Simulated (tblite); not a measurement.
Parent: `[CH3:1][CH2:2][C@@H:3]([F:4])[SiH2:5][F:6]` with C1–C2–C3–F4 65°, C2–C3–Si5–F6 61°, C3H8F2Si.

Structures optimised with GFN2-xTB, isolated species. One conformer each, not checked by frequencies here.

```tsv
coordinate of the parent	value
C1–C2	1.525 Å
C2–C3	1.526 Å
C3–F4	1.396 Å
C3–Si5	1.918 Å
Si5–F6	1.613 Å
C1–C2–C3	112.1°
C2–C3–F4	108.9°
C2–C3–Si5	114.0°
F4–C3–Si5	108.2°
C3–Si5–F6	104.8°
```

Task: How does the shared frame change in `[CH3:1][CH2:2][C@@:3]([F:4])([C:5]#[N:6])[SiH2:7][F:8]` with C1–C2–C3–F4 180°, C2–C3–Si7–F8 33°, C4H7F2NSi? Atoms pair as C1 = C1, C2 = C2, C3 = C3, F4 = F4, Si5 = Si7, F6 = F8 (parent first).

Result: 
| parent | relative | value in the relative | change |
| --- | --- | --- | --- |
| C1–C2 | C1–C2 | 1.522 Å | -0.003 |
| C2–C3 | C2–C3 | 1.533 Å | +0.007 |
| C3–F4 | C3–F4 | 1.405 Å | +0.009 |
| C3–Si5 | C3–Si7 | 1.941 Å | +0.023 |
| Si5–F6 | Si7–F8 | 1.608 Å | -0.005 |
| C1–C2–C3 | C1–C2–C3 | 112.1° | 0.0 |
| C2–C3–F4 | C2–C3–F4 | 107.8° | -1.1 |
| C2–C3–Si5 | C2–C3–Si7 | 114.7° | +0.7 |
| F4–C3–Si5 | F4–C3–Si7 | 105.6° | -2.6 |
| C3–Si5–F6 | C3–Si7–F8 | 104.7° | -0.1 |

Of the parent's bonds, C3–Si5 changes most (+0.023 Å). Bonds of the relative outside the shared frame: C3–C5 1.442, C5≡N6 1.144 Å. Point group C1 → C1.

Task: How does the shared frame change in `[CH3:1][CH2:2][C@:3]([F:4])([CH2:5][SiH3:6])[SiH2:7][F:8]` with C1–C2–C3–F4 -178°, C2–C3–C5–Si6 159°, C2–C3–Si7–F8 92°, C4H12F2Si2? Atoms pair as C1 = C1, C2 = C2, C3 = C3, F4 = F4, Si5 = Si7, F6 = F8 (parent first).

Result: 
```csv
parent,relative,value in the relative,change
C1–C2,C1–C2,1.522 Å,-0.003
C2–C3,C2–C3,1.533 Å,+0.007
C3–F4,C3–F4,1.419 Å,+0.023
C3–Si5,C3–Si7,1.925 Å,+0.007
Si5–F6,Si7–F8,1.614 Å,+0.001
C1–C2–C3,C1–C2–C3,113.2°,+1.1
C2–C3–F4,C2–C3–F4,104.9°,-4.0
C2–C3–Si5,C2–C3–Si7,113.1°,-0.9
F4–C3–Si5,F4–C3–Si7,105.1°,-3.1
C3–Si5–F6,C3–Si7–F8,107.1°,+2.3
```

Of the parent's bonds, C3–F4 changes most (+0.023 Å). Bonds of the relative outside the shared frame: C3–C5 1.525, C5–Si6 1.907 Å. Point group C1 → C1.

Task: How does the shared frame change in `[CH3:1][CH2:2][CH2:3][C@@:4]([F:5])([CH2:6][CH3:7])[SiH2:8][F:9]` with C1–C2–C3–C4 -178°, C2–C3–C4–F5 56°, C3–C4–C6–C7 67°, C3–C4–Si8–F9 -36°, C6H14F2Si? Atoms pair as C1 = C7, C2 = C6, C3 = C4, F4 = F5, Si5 = Si8, F6 = F9 (parent first).

Result: 
```json
{"parent": "C1–C2", "relative": "C7–C6", "value in the relative": "1.522 Å", "change": "-0.003"}
{"parent": "C2–C3", "relative": "C6–C4", "value in the relative": "1.533 Å", "change": "+0.007"}
{"parent": "C3–F4", "relative": "C4–F5", "value in the relative": "1.415 Å", "change": "+0.019"}
{"parent": "C3–Si5", "relative": "C4–Si8", "value in the relative": "1.927 Å", "change": "+0.009"}
{"parent": "Si5–F6", "relative": "Si8–F9", "value in the relative": "1.614 Å", "change": "+0.001"}
{"parent": "C1–C2–C3", "relative": "C7–C6–C4", "value in the relative": "113.8°", "change": "+1.7"}
{"parent": "C2–C3–F4", "relative": "C6–C4–F5", "value in the relative": "104.9°", "change": "-4.0"}
{"parent": "C2–C3–Si5", "relative": "C6–C4–Si8", "value in the relative": "113.4°", "change": "-0.6"}
{"parent": "F4–C3–Si5", "relative": "F5–C4–Si8", "value in the relative": "105.3°", "change": "-2.9"}
{"parent": "C3–Si5–F6", "relative": "C4–Si8–F9", "value in the relative": "107.1°", "change": "+2.3"}
```

Of the parent's bonds, C3–F4 changes most (+0.019 Å). Bonds of the relative outside the shared frame: C1–C2 1.523, C2–C3 1.527, C3–C4 1.529 Å. Point group C1 → C1.

Task: How does the shared frame change in `[CH3:1][CH2:2][C@:3]([F:4])([CH2:5][Cl:6])[SiH2:7][F:8]` with C1–C2–C3–F4 63°, C2–C3–C5–Cl6 -165°, C2–C3–Si7–F8 74°, C4H9ClF2Si? Atoms pair as C1 = C1, C2 = C2, C3 = C3, F4 = F4, Si5 = Si7, F6 = F8 (parent first).

Result: 
| parent | relative | value in the relative | change |
| --- | --- | --- | --- |
| C1–C2 | C1–C2 | 1.526 Å | +0.001 |
| C2–C3 | C2–C3 | 1.534 Å | +0.008 |
| C3–F4 | C3–F4 | 1.404 Å | +0.008 |
| C3–Si5 | C3–Si7 | 1.934 Å | +0.016 |
| Si5–F6 | Si7–F8 | 1.612 Å | -0.001 |
| C1–C2–C3 | C1–C2–C3 | 114.1° | +2.0 |
| C2–C3–F4 | C2–C3–F4 | 107.0° | -1.9 |
| C2–C3–Si5 | C2–C3–Si7 | 111.5° | -2.5 |
| F4–C3–Si5 | F4–C3–Si7 | 106.9° | -1.3 |
| C3–Si5–F6 | C3–Si7–F8 | 104.4° | -0.4 |

Of the parent's bonds, C3–Si5 changes most (+0.016 Å). Bonds of the relative outside the shared frame: C3–C5 1.522, C5–Cl6 1.780 Å. Point group C1 → C1.

These are computed values.

Time and hardware: 5 timed runs behind this (GFN2-xTB geometry optimisation; inputs of 14 to 23 atoms) took 0.29 to 0.78 s of wall time each (median 0.76 s), on one thread of Arm Neoverse V1. The hosts were shared with other jobs.
